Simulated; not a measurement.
Consider the ligand exchange at the Si–C bond: `CCC[SiH2]O` + `OCF` → `O[SiH2]OCF` + `CCC`.

Isolated molecules relaxed with PBE0-D4/def2-TZVP; ΔE leaves out vibrations. CCSD(T)/CBS adds triple-zeta CCSD(T) − MP2 to the extrapolated MP2 energy (def2 sets, frozen cores). One conformer a species, not always the lowest.

| species | MP2/def2-TZVPP energy (Eh) |
| --- | --- |
| `CCC[SiH2]O` | -484.26683 |
| `OCF` | -214.66852 |
| `O[SiH2]OCF` | -580.12554 |
| `CCC` | -118.85328 |

(1) Work out ΔE.

Largest T1 diagnostic among the species: 0.012.

Results:

(1) ΔE = (-580.12554) + (-118.85328) − (-484.26683) − (-214.66852) = -0.04347 Eh = -1.18 eV. CCSD(T)/CBS gives -1.16 eV.

The D4 term adds +0.06 eV with B3LYP and +0.03 eV with PBE0; it sums over pairs of atoms, weighted by their polarisabilities, and B3LYP, whose exchange is more repulsive, gets the larger term. In def2-TZVPP, CCSD(T) changes the Hartree–Fock value by +0.21 eV (the triples alone add +0.03 eV) and MP2 changes it by +0.20 eV. From PBE to PBE0 (25 % exact exchange), in def2-TZVPP and without D4, ΔE moves by −0.04 eV.

B3LYP here is the variant with VWN-RPA as its local correlation; programs differ in this.

Wall times of runs on species here (6 to 15 atoms): PBE0-D4/def2-TZVPP single point (4 runs), 0.9 to 3.9 s each; CCSD(T)/def2-TZVPP single point (4 runs), 7.5 s to 10 min each. They ran on 2 to 4 threads of AMD EPYC 7B13 or Arm Neoverse N1 (where recorded). Some hosts were shared with other jobs. The program was a development build.
